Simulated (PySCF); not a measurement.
C4H9NO, singlet, geometry from GFN2-xTB. Base run: PySCF with PBE/STO-3G.

Geometry (Å):
```xyz
15

C     -1.6773    -0.5007    -0.6513
N     -0.5742    -0.0079     0.1418
C     -0.8687     0.3328     1.5121
C      0.6742    -0.0039    -0.3891
C      1.7846     0.4497     0.5341
O      0.8859    -0.3365    -1.5396
H     -2.4494     0.2655    -0.7493
H     -1.2919    -0.7530    -1.6372
H     -2.1122    -1.3924    -0.1934
H     -0.3451     1.2394     1.8140
H     -0.5935    -0.4758     2.1977
H     -1.9388     0.5108     1.6050
H      2.7296     0.3272     0.0126
H      1.6605     1.4993     0.7928
H      1.7969    -0.1406     1.4471
```
Charge 0, spin multiplicity 1.
All else is at PySCF's defaults.
Base energy -283.78746 Eh.

Variants of this job, named by their change:

```csv
change,ΔE vs base (mEh),SCF cycles,outcome
base,0.000,10,converged
diis_space = 2,0.000,35,converged
solver = newton,0.000,-,converged
conv_tol_grad = 1e-7,0.000,13,converged
init_guess = mod_huckel,0.000,19,converged
diis_space = 12,0.000,10,converged
diis = off (with mf.max_cycle = 100),-,100,not converged
conv_tol = 1e-7,0.000,9,converged
level_shift = 1.0 (with mf.max_cycle = 100),0.000,34,converged
level_shift = 0.1 (with mf.max_cycle = 100),0.000,12,converged
solver = newton; init_guess = 1e,0.000,-,converged
conv_tol = 1e-4,0.015,7,converged
conv_tol = 1e-12,0.000,12,converged
```
